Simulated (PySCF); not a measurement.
**Relativistic effects on the NMR shieldings of (OH)2Zr(OSiH2)2O**

Geometry:
```json
{"atom": "Zr1", "x (Å)": "-0.324", "y (Å)": "1.139", "z (Å)": "-0.867"}
{"atom": "O2", "x (Å)": "-2.019", "y (Å)": "1.323", "z (Å)": "-1.754"}
{"atom": "O3", "x (Å)": "0.889", "y (Å)": "2.589", "z (Å)": "-1.214"}
{"atom": "O4", "x (Å)": "-0.556", "y (Å)": "0.849", "z (Å)": "1.060"}
{"atom": "Si5", "x (Å)": "-0.240", "y (Å)": "-0.400", "z (Å)": "2.106"}
{"atom": "O6", "x (Å)": "0.441", "y (Å)": "-1.643", "z (Å)": "1.237"}
{"atom": "Si7", "x (Å)": "0.895", "y (Å)": "-1.934", "z (Å)": "-0.336"}
{"atom": "O8", "x (Å)": "0.502", "y (Å)": "-0.603", "z (Å)": "-1.243"}
{"atom": "H9", "x (Å)": "-2.845", "y (Å)": "1.458", "z (Å)": "-2.214"}
{"atom": "H10", "x (Å)": "1.495", "y (Å)": "3.308", "z (Å)": "-1.386"}
{"atom": "H11", "x (Å)": "0.726", "y (Å)": "0.042", "z (Å)": "3.148"}
{"atom": "H12", "x (Å)": "-1.507", "y (Å)": "-0.883", "z (Å)": "2.719"}
{"atom": "H13", "x (Å)": "2.365", "y (Å)": "-2.163", "z (Å)": "-0.377"}
{"atom": "H14", "x (Å)": "0.158", "y (Å)": "-3.127", "z (Å)": "-0.835"}
```

Calculated values (PySCF 2.14.0): GIAO shieldings, PBE0/pcSseg-1 (x2c-TZVPall-2c with s functions decontracted on Zr, pcSseg-1 with s functions decontracted on Si), no solvent, finite nuclei, structure from PBE0-D3(BJ)/def2-SVP.

Equivalent atoms are averaged.

Isotropic shieldings, spin-free X2C:
```csv
atoms,σ (ppm)
Zr1,1831
Si5/Si7,392.5
O2/O3,149.1
O4/O8,56.3
O6,239.8
H9/H10,28.94
H11/H12/H13/H14,26.15
```

(1) Give the shieldings of the two-component calculation and the changes.

(2) How much does spin–orbit coupling lower the total energy, and what happens to the HOMO–LUMO gap?

Results:

(1) 
```csv
atoms,place against the nearest atom past Zn,spin change,"σ, full (ppm)"
Zr1,itself,+388,2219
Si5/Si7,2 bonds away,+15.2,407.7
O2/O3,bonded,-8.2,140.9
O4/O8,bonded,-3.6,52.6
O6,3 bonds away,+1.1,240.9
H9/H10,2 bonds away,-0.47,28.47
H11/H12/H13/H14,3 bonds away,-0.15,26.00
```

Spin change: spin–orbit X2C less spin-free X2C; at a heavy nucleus it also holds the spin-dependent field terms, which shield all compounds of the element alike (a few ppm at F already). Among H and C the largest spin change is at H9/H10 (2 bonds away): deshielded by 0.47 ppm, so its chemical shift rises against a spin-free estimate.

(2) With screened-nuclear spin–orbit coupling the energy falls by 5.2 eV, nearly all of it in the cores of the heavy atoms; the gap stays at 7.72 eV.

Timing: of two timed runs behind this (inputs of 14 atoms), the shorter took 2 min of wall time and the longer 8.4 min, on one thread of Arm Neoverse V1. The hosts were shared with other jobs.
